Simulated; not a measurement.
Reactions of CH₄ClInO (`[CH3][In]([OH])[Cl]`).

Isolated molecules relaxed with PBE0-D4/def2-TZVP; ΔE leaves out vibrations. CCSD(T)/CBS adds triple-zeta CCSD(T) − MP2 to the extrapolated MP2 energy (def2 sets, frozen cores). This one scheme is used for every species, atoms too. DFT in def2-TZVPP. No spin–orbit coupling; open shells (•) take unrestricted orbitals. Spin–orbit coupling would lower the free atoms: a little for Cl. Elements past krypton have def2 core potentials. Bonds to In are less sure, by a few kJ/mol each and by 10 to 20 or more in all where they break to atoms, as the def2 sets lack core-valence functions. One conformer a species, not always the lowest.

```
                                                                     reaction  CCSD/CBS(def2) (eV)  PBE-D4 (eV)  ωB97M-V (eV)
                               `[CH3][In]([OH])[Cl]` → Cl• + `[CH3][In][OH]`•                 4.09         4.00          4.14
`[CH3][In]([OH])[Cl]` + `CC[BH][AlH2]` → `CC[BH][AlH][CH3]` + `[OH][InH][Cl]`                -0.08        -0.12         -0.13
                   `[CH3][In]([OH])[Cl]` + CH₄ → `[CH3][In]([CH3])[OH]` + HCl                 1.51         1.48          1.52
                   `[CH3][In]([OH])[Cl]` + NH₃ → `[CH3][In]([NH2])[OH]` + HCl                 1.16         1.18          1.20
                     `[CH3][In]([OH])[Cl]` + H–F → `[CH3][In]([F])[Cl]` + H₂O                -0.38        -0.40         -0.42
                `[CH3][In]([OH])[Cl]` + CH₃NH₂ → `C[NH][In]([CH3])[Cl]` + H₂O                 0.13         0.19          0.18
                  `[CH3][In]([OH])[Cl]` → `[CH2]` (triplet) + `[OH][InH][Cl]`                 4.68         4.82          4.76
                     `[CH3][In]([OH])[Cl]` + HCl → `[OH][In]([Cl])[Cl]` + CH₄                -1.24        -1.21         -1.26
                    `[CH3][In]([OH])[Cl]` + H₂O → `[CH3][In]([OH])[OH]` + HCl                 0.93         0.88          0.93
                           `[CH3][In]([OH])[Cl]` → `[CH3][In][Cl]`• + `[OH]`•                 3.86         3.80          3.85
```

Problem. Give the CCSD(T)/CBS values in the same order. (Estimate.)

Solution. The program gave: 4.19, -0.07, 1.49, 1.15, -0.35, 0.12, 4.81, -1.23, 0.91, 4.00 eV.

Largest T1 diagnostic: 0.019, for `[CH3][In][OH]`•.

Wall times of runs on species here (2 to 15 atoms): PBE-D4/def2-TZVPP single point (20 runs), 0.2 to 11 s each on 2 to 4 threads, plus one NVIDIA H100 GPU for one of the runs; B97M-V/def2-TZVPP single point (18 runs), 0.45 to 16 s each on 2 to 4 threads; PBE0-D4/def2-TZVP relaxation (20 runs), 0.65 s to 2.3 min each on 2 to 4 threads, plus one NVIDIA H100 GPU for one of the runs; PBE0-D4/def2-TZVP vibrational analysis (18 runs), 0.8 s to 3.8 min each on 2 to 4 threads. They ran on various AMD EPYC and Arm Neoverse processors (where recorded). Some hosts and some GPUs were shared with other jobs. The program was a development build.
